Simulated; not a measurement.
`C[O][Zn][O]C` → `C[O][ZnH]` + `C=O` at 298.15 K and 1 bar (β-hydride elimination).

Computed with an electronic-structure code on PBE0-D4/def2-TZVP structures; ΔE is electronic, products minus reactants. CBS: MP2 limit from def2 TZ/QZ plus the TZ coupled-cluster correction, frozen cores. This one scheme is used for every species. Scalar relativity is left out up to krypton. One conformer a species, not always the lowest.

| species | CCSD(T)/CBS energy (Eh) | H − E (kJ/mol) | S (J/(mol·K)) |
| --- | --- | --- | --- |
| `C[O][Zn][O]C` | -2008.43989 | 240.6 | 377.5 |
| `C[O][ZnH]` | -1893.99751 | 140.1 | 300.0 |
| `C=O` | -114.39408 | 80.1 | 218.6 |

H − E and S are ideal-gas, rigid-rotor, harmonic terms from PBE0-D4/def2-TZVP, for one conformer and one mirror image of each species. 1 Eh = 2625.50 kJ/mol, R = 8.31446 J/(mol·K).

By hand: ΔE, ΔH, ΔS and ΔG.

ΔE = (-1893.99751) + (-114.39408) − (-2008.43989) = 0.04830 Eh = 126.8 kJ/mol. Δ(H − E) = 140.1 + 80.1 − 240.6 = -20.4, so ΔH = 106.4 kJ/mol. ΔS = 300.0 + 218.6 − 377.5 = 141.1 J/(mol·K). ΔG = 106.4 − 298.15 × (141.1)/1000 = 64.3 kJ/mol.

By hand: the equilibrium constant, and the temperature at which ΔG would vanish if ΔH and ΔS stayed fixed.

log₁₀ K = −ΔG/(RT ln 10) = -11.3. ΔG = 0 at ΔH/ΔS = 754 K.

The number of gas molecules changes by +1, which sets the sign of ΔS. A doubt of 5 kJ/mol in ΔE shifts log₁₀ K by 0.9 here. Other conformers and mirror images would add mixing entropy, several J/(mol·K) or more a flexible species. Modes under 60 cm⁻¹, often nearly free rotors, make the harmonic entropy too high. These are equilibria of isolated gas molecules and say nothing of rates. Largest T1 diagnostic: 0.017 (customary marks: 0.02 for closed shells, 0.045 for open ones).

Wall-clock times of runs on species here (4 to 11 atoms): PBE0-D4/def2-TZVP relaxation (3 runs), 4.1 s to 1.7 min each; PBE0-D4/def2-TZVP vibrational analysis (3 runs), 4 s to 3 min each. They ran on 2 to 4 threads of AMD EPYC 7R13 or Arm Neoverse V2 (where recorded). Some hosts were shared, and the program was a development build.
